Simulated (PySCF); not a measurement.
**Finite-field polarisability of Au⁺ (gold, charge +1)**

[Xe] 4f14 5d10, closed-shell 1S. Computed with PySCF 2.14 in aug-cc-pwCVTZ-PP with ECP60MDF, with a scalar-relativistic core potential. Frozen: 5s2 5p6. Energy changes in a uniform field (μhartree):

| axis | F (au) | HF | MP2 | CCSD | CCSD(T) |
| --- | --- | --- | --- | --- | --- |
| x | 0.0041 | -102.369 | -109.483 | -107.374 | -109.328 |
| x | 0.0082 | -409.610 | -438.110 | -429.661 | -437.495 |

Q: Derive α along x at CCSD(T) from the two fields.

A: With ΔE = −αF²/2 − γF⁴/24, α = −(16 ΔE(F) − ΔE(2F))/(6F²) = 13.01 bohr³.

Q: And the mean polarisability at each level?

A: HF 12.18, MP2 13.02, CCSD 12.77, CCSD(T) 13.01 bohr³.
